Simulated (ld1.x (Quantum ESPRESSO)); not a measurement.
# Building the TM potential for Hg (LDA (PZ), scalar-relativistic).

Input for ld1.x (Quantum ESPRESSO) 7.5:

```
&input
   title='Hg', zed=80., rel=1, dft='PZ', iswitch=3,
   config='[Xe] 4f14 5d9 6s0 6p0',
   nld=4, rlderiv=2.45, eminld=-12.0, emaxld=5.0, deld=0.04
 /
 &inputp
   pseudotype=2, tm=.true., lloc=0,
   nlcc=.true., new_core_ps=.true., rcore=0.45,
   file_pseudopw='Hg.UPF', file_wfcaegen='ae.wfc', file_wfcncgen='nc.wfc', file_beta='beta', file_chi='chi'
 /
4
6P  2  1   0.00   0.00  2.25  2.25  0.0
5D  3  2   9.00   0.00  1.40  1.40  0.0
4F  4  3  14.00   0.00  0.45  0.45  0.0
6S  1  0   0.00   0.00  1.90  1.90  0.0
 &test
   configts(1)='4f14 5d9 6s0 6p0'
 /
```

Command:

```bash
ld1.x < Hg.in > Hg.out
```

The program printed (shortened: banner, matrices, multipoles, cross overlaps and the repeated all-electron block are left out):

```
[... start of the log left out ...]
     s(5D/5D) =  1.000000  <r> =   1.3870  <r2> =    2.2257  r(max) =   1.1537
     s(6S/6S) =  1.000000  <r> =   2.2105  <r2> =    5.4502  r(max) =   1.9997
     s(6P/6P) =  1.000000  <r> =   2.6970  <r2> =    8.1262  r(max) =   2.4120

     ------------------------ End of All-electron run ------------------------

     --------------------- Generating NC pseudopotential ---------------------

      Generating local pot.: lloc=0, matching radius rcloc =   1.9000

      Computing core charge for nlcc:

       r > 0.45 : true rho core
      Core charge pseudized with two Bessel functions
      Integrated core pseudo-charge :  34.02

      Wfc   6P  rcut= 2.266  Using Troullier-Martins method

      Wfc   5D  rcut= 1.409  Using Troullier-Martins method

      Wfc   4F  rcut= 0.446  Using Troullier-Martins method

       Warning: n=4, l=3 expected 0 nodes, found 1
       Setting wfc to zero for this iteration
       (This warning will only be printed once per wavefunction)

     ------------------- End of pseudopotential generation -------------------

     Computing logarithmic derivative in   2.45774

 %%%%%%%%%%%%%%%%%%%%%%%%%%%%%%%%%%%%%%%%%%%%%%%%%%%%%%%%%%%%%%%%%%%%%%%%%%%%%%
     Error in routine run_pseudo (1):
     Errors in PS-KS equation
 %%%%%%%%%%%%%%%%%%%%%%%%%%%%%%%%%%%%%%%%%%%%%%%%%%%%%%%%%%%%%%%%%%%%%%%%%%%%%%

     stopping ...
```

The run stopped because the pseudo-atom solver did not find the valence states with the expected number of nodes, which is the usual sign of a ghost state.

The run took about 0.56 s on one core of a shared server CPU.
